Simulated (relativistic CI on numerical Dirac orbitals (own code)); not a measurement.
**Radial parameters of Cm²⁺**

Method of calculation: Dirac-Coulomb-Breit CI, separate exchange-only KLI orbitals for each configuration, model QED, valence Slater integrals scaled by 0.85, P86 correlation energy added to each configuration (own radial code, finite nucleus).

Slater integrals F^k, G^k are unscaled and averaged over j, outside the closed core [Rn]; ζ comes from projecting the Hamiltonian with its Breit term on Σ l·s of the shell.

- 5f8: F^2(5f,5f) = 76875, F^4(5f,5f) = 49667, F^6(5f,5f) = 36274, ζ(5f) = 2675.5 cm⁻¹; <r>(5f) = 1.277, <r^2>(5f) = 2.019 (bohr units).
- 5f7 7s: F^2(5f,5f) = 81100, F^4(5f,5f) = 52712, F^6(5f,5f) = 38605, ζ(5f) = 2883.3, G^3(5f,7s) = 4726.1 cm⁻¹; <r>(5f) = 1.22, <r^2>(5f) = 1.816, <r>(7s) = 3.356, <r^2>(7s) = 12.54 (bohr units).
- 5f6 7s2: F^2(5f,5f) = 85087, F^4(5f,5f) = 55603, F^6(5f,5f) = 40829, ζ(5f) = 3081.2 cm⁻¹; <r>(5f) = 1.171, <r^2>(5f) = 1.648 (bohr units).

Correlation outside the listed configurations is missing or only estimated: errors of thousands of cm⁻¹ between configurations and terms are usual at this charge. Rates and lifetimes follow the computed energies and can be off by large factors. The fine structure of a lone outer electron comes out too small, for d and f at times inverted, and misplaced configurations move strength between like terms. The computed lowest level isn't the tabulated ground level, which NIST ASD gives as 5f8 7F6.

Averages of the first 4 configurations, taken without configuration mixing, which lowers the lowest level and can move excited configurations by several eV; other configurations of the list can lie among them:

| Configuration | Parity | States | Average energy above the lowest level (eV) |
| --- | --- | --- | --- |
| 5f8 | even | 3003 | 6.7 |
| 5f7 7s | odd | 6864 | 8.8 |
| 5f6 7s2 | even | 3003 | 15.8 |
| 5f7 8s | odd | 6864 | 18.3 |

Timing: the calculation behind this needed 1.4 s of wall time on one thread (processor not recorded).
